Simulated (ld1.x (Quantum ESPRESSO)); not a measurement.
# tantalum RRKJ: all-electron and pseudo phase curves

- Element: tantalum (Ta)
- Generator: ld1.x (Quantum ESPRESSO) 7.5
- Type: norm-conserving RRKJ (Kleinman–Bylander form)
- Functional: LDA (PZ)
- Relativity: scalar-relativistic
- Frozen core: [Xe]
- Valence charge: 19
- Reference configuration: 4f14 5d3 6s1.5 6p0.5
- Partial waves: 6p (bound): rc 3.85 bohr; 5d (bound): rc 2.75 bohr; 4f (bound): rc 1.00 bohr; 6s (bound): rc 2.55 bohr
- Local potential: the s channel
- Core correction: Bessel-smoothed model core inside 0.70 bohr
- rho0: 0.02

The phase is arctan(r·u′/u) with u = r·R(r), unwrapped; energies in Ry, scanned from -4 to 5 Ry. A pole is an energy at which the radial function vanishes at the test radius. The pseudo phase is shifted by a multiple of π to meet the all-electron one at the reference energy, and phase errors are pseudo minus all-electron; the curves can meet again beyond the range given. Levels narrower than the energy grid can be missing from the lists of poles. Where the grid stepped over a known ghost or core level, its pole and its step of π were put in at the level’s energy.

Problem. For each channel, where are the poles, and over which energies does the pseudopotential scatter like the atom?

Solution.

```
channel  radius (bohr)  reference energy (Ry)  poles, all-electron  poles, pseudo  unbroken range about the reference energy with phases within 0.05 rad  phase error 1 Ry above the reference energy (rad)
      s           4.22                  -0.45          -0.13, 2.83    -0.14, 2.50                                                              below 0.8                                             -0.013
      p           4.22                  -0.14    -2.96, 0.56, 3.76     0.55, 3.34                                                            -3.0 to 1.4                                             -0.008
      d           4.22                  -0.33          -0.25, 1.86    -0.25, 2.06                                                              below 0.4                                             +0.201
      f           4.22                  -1.89           1.54, 4.07           1.88                                                              below 0.4                                             +0.001
```

Phases in the f channel:

```json
{"E (Ry)": "-4.00", "all-electron": "1.457", "pseudo": "1.457"}
{"E (Ry)": "-3.76", "all-electron": "1.454", "pseudo": "1.454"}
{"E (Ry)": "-3.52", "all-electron": "1.450", "pseudo": "1.450"}
{"E (Ry)": "-3.28", "all-electron": "1.446", "pseudo": "1.446"}
{"E (Ry)": "-3.04", "all-electron": "1.442", "pseudo": "1.442"}
{"E (Ry)": "-2.80", "all-electron": "1.437", "pseudo": "1.437"}
{"E (Ry)": "-2.56", "all-electron": "1.432", "pseudo": "1.432"}
{"E (Ry)": "-2.32", "all-electron": "1.426", "pseudo": "1.426"}
{"E (Ry)": "-2.08", "all-electron": "1.419", "pseudo": "1.419"}
{"E (Ry)": "-1.84", "all-electron": "1.411", "pseudo": "1.412"}
{"E (Ry)": "-1.60", "all-electron": "1.402", "pseudo": "1.402"}
{"E (Ry)": "-1.36", "all-electron": "1.391", "pseudo": "1.391"}
{"E (Ry)": "-1.12", "all-electron": "1.377", "pseudo": "1.377"}
{"E (Ry)": "-0.88", "all-electron": "1.360", "pseudo": "1.361"}
{"E (Ry)": "-0.64", "all-electron": "1.338", "pseudo": "1.339"}
{"E (Ry)": "-0.40", "all-electron": "1.307", "pseudo": "1.309"}
{"E (Ry)": "-0.16", "all-electron": "1.262", "pseudo": "1.266"}
{"E (Ry)": "0.08", "all-electron": "1.186", "pseudo": "1.196"}
{"E (Ry)": "0.32", "all-electron": "1.033", "pseudo": "1.063"}
{"E (Ry)": "0.56", "all-electron": "0.587", "pseudo": "0.733"}
{"E (Ry)": "0.80", "all-electron": "-0.645", "pseudo": "-0.251"}
{"E (Ry)": "1.04", "all-electron": "-1.261", "pseudo": "-1.081"}
{"E (Ry)": "1.28", "all-electron": "-1.460", "pseudo": "-1.352"}
{"E (Ry)": "1.52", "all-electron": "-1.563", "pseudo": "-1.472"}
{"E (Ry)": "1.76", "all-electron": "-1.640", "pseudo": "-1.543"}
{"E (Ry)": "2.00", "all-electron": "-1.723", "pseudo": "-1.595"}
{"E (Ry)": "2.24", "all-electron": "-1.853", "pseudo": "-1.642"}
{"E (Ry)": "2.48", "all-electron": "-2.220", "pseudo": "-1.691"}
{"E (Ry)": "2.72", "all-electron": "-3.704", "pseudo": "-1.754"}
{"E (Ry)": "2.96", "all-electron": "-4.367", "pseudo": "-1.854"}
{"E (Ry)": "3.20", "all-electron": "-4.535", "pseudo": "-2.077"}
{"E (Ry)": "3.44", "all-electron": "-4.612", "pseudo": "-2.869"}
{"E (Ry)": "3.68", "all-electron": "-4.659", "pseudo": "-4.050"}
{"E (Ry)": "3.92", "all-electron": "-4.694", "pseudo": "-4.391"}
{"E (Ry)": "4.16", "all-electron": "-4.723", "pseudo": "-4.517"}
{"E (Ry)": "4.40", "all-electron": "-4.751", "pseudo": "-4.582"}
{"E (Ry)": "4.64", "all-electron": "-4.781", "pseudo": "-4.624"}
{"E (Ry)": "4.88", "all-electron": "-4.818", "pseudo": "-4.654"}
```

The run behind this needed 8.7 s of wall time on one thread (processor not recorded).
